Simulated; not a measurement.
Reactions of `OC(F)B([SiH3])Cl`.

Program: an electronic-structure code. Geometries: PBE0-D4/def2-TZVP. ΔE: electronic, gas phase. CCSD(T)/CBS adds triple-zeta CCSD(T) − MP2 to the extrapolated MP2 energy (def2 sets, frozen cores). This one scheme is used for every species, atoms too. Functionals use def2-TZVPP. Open shells (•) are unrestricted, without spin–orbit coupling. Spin–orbit coupling would lower the free atoms: a little for B, C, Cl, F, O, Si. For Se outer-core shells are correlated without core-valence functions, so the limit isn't a true one: a few kJ/mol of doubt a bond, and 10 to 20 or more in all where bonds break to atoms. Scalar relativity is left out up to krypton. One conformer a species, not always the lowest.

```csv
reaction,MP2/CBS(def2) (kJ/mol),r2SCAN-D4 (kJ/mol)
`OC(F)B([SiH3])Cl` + `O[SiH2]F` → `OC(F)O[SiH2]F` + `[SiH3]BCl`,24,15
`OC(F)B([SiH3])Cl` + `BO[SiH3]` → `[SiH3]BO[SiH3]` + `OC(F)BCl`,12,9
`OC(F)B([SiH3])Cl` → `OC(F)BCl` + `[SiH2]`,237,246
`OC(F)B([SiH3])Cl` + `C=CN[SiH2]Cl` → `C=CN([SiH3])[SiH2]Cl` + `OC(F)BCl`,-62,-42
`OC(F)B([SiH3])Cl` → `OCB(F)[SiH2]Cl`,-199,-186
`OC(F)B([SiH3])Cl` + H₂Se → `[SiH3]B(Cl)[SeH]` + `OCF`,-109,-97
`OC(F)B([SiH3])Cl` → B• + C• + Cl• + F• + 5 H• + O• + Si•,3929,3873
`OC(F)B([SiH3])Cl` + CH₄ → `CB([SiH3])Cl` + `OCF`,-19,-15
`OC(F)B([SiH3])Cl` + CH₃OH → `COB([SiH3])Cl` + `OCF`,-166,-163
`OC(F)B([SiH3])Cl` + HCl → `[SiH3]B(Cl)Cl` + `OCF`,-109,-105
```

Problem. Give the CCSD(T)/CBS values in the same order. (Estimate.)

Solution. The program gave: 20, 9, 222, -52, -191, -99, 3841, -16, -161, -102 kJ/mol.

Largest T1 diagnostic: 0.014, for `[SiH2]`.

Wall-clock times of runs on species here (2 to 14 atoms): PBE0-D4/def2-TZVPP single point (20 runs), 0.2 to 6.5 s each on 2 to 4 threads, plus one NVIDIA H100 GPU for one of the runs; PBE0-D4/def2-TZVP vibrational analysis (15 runs), 0.9 s to 7.9 min each on 2 to 4 threads. They ran on various AMD EPYC, Arm Neoverse and Intel Xeon processors (where recorded). Some hosts and some GPUs were shared, so the times are rough. The program was a development build.
